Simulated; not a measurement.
## Molecular dynamics of BClFH2N

Input:

```yaml
crystal:
  periodic: [false, false, false]
  atoms:
    - { symbol: B, position_ang: [0.020593, -0.010802, 0.076672] }
    - { symbol: "N", position_ang: [0.015448, 0.001388, 1.467156] }
    - { symbol: H, position_ang: [-0.84293, -0.072001, 1.996866] }
    - { symbol: H, position_ang: [0.857577, 0.083164, 2.017825] }
    - { symbol: Cl, position_ang: [1.532446, 0.118741, -0.83482] }
    - { symbol: F, position_ang: [-1.115434, -0.12049, -0.603699] }
basis:
  gaussian: { orbitals: def2-SVP }
hamiltonian:
  xc: pbe0
md:
  timestep: 0.25
  n_steps: 250
  ensemble: nve
  temperature: 1500.0
  initial_velocities: maxwell_boltzmann
  seed: 350859
```

Run as:

```bash
$ dft run input.yaml --threads 1 --pin off --max-ram 2048MiB --backend cpu --events-out ev --progress --plain --runs-dir out
```

It starts from a relaxed structure.

Output, in part (one step line in 9, the closing report, with atoms numbered from 0):

```
md step     0: t =     0.00 fs  T =  1500.0 K  F+E_penalty+E_count = -17425.64654204 eV  E_kin = 0.775560 eV  conserved = -17424.87098205 eV  (25 SCF iters)
md step     9: t =     2.25 fs  T =  1173.2 K  F+E_penalty+E_count = -17425.47715706 eV  E_kin = 0.606586 eV  conserved = -17424.87057063 eV  (23 SCF iters)
md step    18: t =     4.50 fs  T =   860.1 K  F+E_penalty+E_count = -17425.31537843 eV  E_kin = 0.444718 eV  conserved = -17424.87066030 eV  (24 SCF iters)
md step    27: t =     6.75 fs  T =   567.2 K  F+E_penalty+E_count = -17425.16368053 eV  E_kin = 0.293248 eV  conserved = -17424.87043240 eV  (23 SCF iters)
md step    36: t =     9.00 fs  T =   588.7 K  F+E_penalty+E_count = -17425.17517045 eV  E_kin = 0.304358 eV  conserved = -17424.87081263 eV  (23 SCF iters)
md step    45: t =    11.25 fs  T =   447.3 K  F+E_penalty+E_count = -17425.10186564 eV  E_kin = 0.231282 eV  conserved = -17424.87058374 eV  (23 SCF iters)
md step    54: t =    13.50 fs  T =   367.7 K  F+E_penalty+E_count = -17425.06067605 eV  E_kin = 0.190110 eV  conserved = -17424.87056615 eV  (23 SCF iters)
md step    63: t =    15.75 fs  T =   441.1 K  F+E_penalty+E_count = -17425.09864566 eV  E_kin = 0.228066 eV  conserved = -17424.87058009 eV  (23 SCF iters)
md step    72: t =    18.00 fs  T =   719.5 K  F+E_penalty+E_count = -17425.24274298 eV  E_kin = 0.371987 eV  conserved = -17424.87075611 eV  (32 SCF iters)
md step    81: t =    20.25 fs  T =   871.6 K  F+E_penalty+E_count = -17425.32137742 eV  E_kin = 0.450666 eV  conserved = -17424.87071125 eV  (32 SCF iters)
md step    90: t =    22.50 fs  T =   835.1 K  F+E_penalty+E_count = -17425.30236157 eV  E_kin = 0.431793 eV  conserved = -17424.87056857 eV  (24 SCF iters)
md step    99: t =    24.75 fs  T =   868.2 K  F+E_penalty+E_count = -17425.31958901 eV  E_kin = 0.448904 eV  conserved = -17424.87068531 eV  (31 SCF iters)
md step   108: t =    27.00 fs  T =   952.4 K  F+E_penalty+E_count = -17425.36301583 eV  E_kin = 0.492428 eV  conserved = -17424.87058790 eV  (31 SCF iters)
md step   117: t =    29.25 fs  T =  1086.5 K  F+E_penalty+E_count = -17425.43254836 eV  E_kin = 0.561748 eV  conserved = -17424.87080046 eV  (31 SCF iters)
md step   126: t =    31.50 fs  T =   938.7 K  F+E_penalty+E_count = -17425.35591635 eV  E_kin = 0.485336 eV  conserved = -17424.87058021 eV  (23 SCF iters)
md step   135: t =    33.75 fs  T =   845.1 K  F+E_penalty+E_count = -17425.30775527 eV  E_kin = 0.436936 eV  conserved = -17424.87081930 eV  (31 SCF iters)
md step   144: t =    36.00 fs  T =   646.8 K  F+E_penalty+E_count = -17425.20490069 eV  E_kin = 0.334430 eV  conserved = -17424.87047070 eV  (23 SCF iters)
md step   153: t =    38.25 fs  T =   700.2 K  F+E_penalty+E_count = -17425.23280524 eV  E_kin = 0.362041 eV  conserved = -17424.87076429 eV  (23 SCF iters)
md step   162: t =    40.50 fs  T =   620.9 K  F+E_penalty+E_count = -17425.19157328 eV  E_kin = 0.321036 eV  conserved = -17424.87053692 eV  (23 SCF iters)
md step   171: t =    42.75 fs  T =   640.7 K  F+E_penalty+E_count = -17425.20218754 eV  E_kin = 0.331262 eV  conserved = -17424.87092572 eV  (24 SCF iters)
md step   180: t =    45.00 fs  T =   337.2 K  F+E_penalty+E_count = -17425.04468651 eV  E_kin = 0.174364 eV  conserved = -17424.87032266 eV  (23 SCF iters)
md step   189: t =    47.25 fs  T =   495.1 K  F+E_penalty+E_count = -17425.12672079 eV  E_kin = 0.255998 eV  conserved = -17424.87072316 eV  (23 SCF iters)
md step   198: t =    49.50 fs  T =   692.1 K  F+E_penalty+E_count = -17425.22835156 eV  E_kin = 0.357847 eV  conserved = -17424.87050427 eV  (23 SCF iters)
md step   207: t =    51.75 fs  T =  1053.8 K  F+E_penalty+E_count = -17425.41574221 eV  E_kin = 0.544836 eV  conserved = -17424.87090664 eV  (31 SCF iters)
md step   216: t =    54.00 fs  T =   958.5 K  F+E_penalty+E_count = -17425.36613070 eV  E_kin = 0.495560 eV  conserved = -17424.87057056 eV  (31 SCF iters)
md step   225: t =    56.25 fs  T =   825.5 K  F+E_penalty+E_count = -17425.29751354 eV  E_kin = 0.426813 eV  conserved = -17424.87070062 eV  (31 SCF iters)
md step   234: t =    58.50 fs  T =   735.7 K  F+E_penalty+E_count = -17425.25090084 eV  E_kin = 0.380408 eV  conserved = -17424.87049266 eV  (23 SCF iters)
md step   243: t =    60.75 fs  T =   883.8 K  F+E_penalty+E_count = -17425.32777793 eV  E_kin = 0.456969 eV  conserved = -17424.87080860 eV  (31 SCF iters)
md step   250: t =    62.50 fs  T =   870.7 K  F+E_penalty+E_count = -17425.32093522 eV  E_kin = 0.450199 eV  conserved = -17424.87073648 eV  (26 SCF iters)
Total energy: -17425.32095455 eV, -640.3687337730 hartree
Atom 0 at     0.070726    -0.111265     0.077194 Å, force    -1.797750     1.086376     1.110152 eV/Å
Atom 1 at     0.069867     0.031283     1.485749 Å, force    -2.691135    -0.339816    -1.989537 eV/Å
Atom 2 at    -0.866939     0.125384     1.880717 Å, force     0.420310    -0.172098     0.249541 eV/Å
Atom 3 at     0.800737    -0.048144     2.129325 Å, force     1.377656    -0.042422     0.882438 eV/Å
Atom 4 at     1.476980     0.126661    -0.817555 Å, force     2.232853    -0.157996    -1.268130 eV/Å
Atom 5 at    -1.076295    -0.103653    -0.649672 Å, force     0.458066    -0.374044     1.015536 eV/Å
Dipole moment:     0.013285    -0.043669     0.581538 e Å
```

All steps were run. The conserved energy stayed within 0.12 meV per atom of its start (net change 0.041 meV per atom), so the integration is sound. Over the second half the temperature averaged 0.49 of the 1500 K drawn at the start: a run that starts near a minimum puts about half its kinetic energy into the potential. A run of 0.062 ps of so small a system gives no equilibrium averages.

The same pairs are bonded in the first frame and the last. Pairs count as bonded within 1.25 times the sum of covalent radii (0.12 Å more for H–H).

Last frame:

```xyz
6
Properties=species:S:1:pos:R:3
B 0.071 -0.111 0.077
N 0.070 0.031 1.486
H -0.867 0.125 1.881
H 0.801 -0.048 2.129
Cl 1.477 0.127 -0.818
F -1.076 -0.104 -0.650
```

Time of the run: 8.3 min on 1 thread of Arm Neoverse V1 (shared host), peak memory 0.12 GiB.
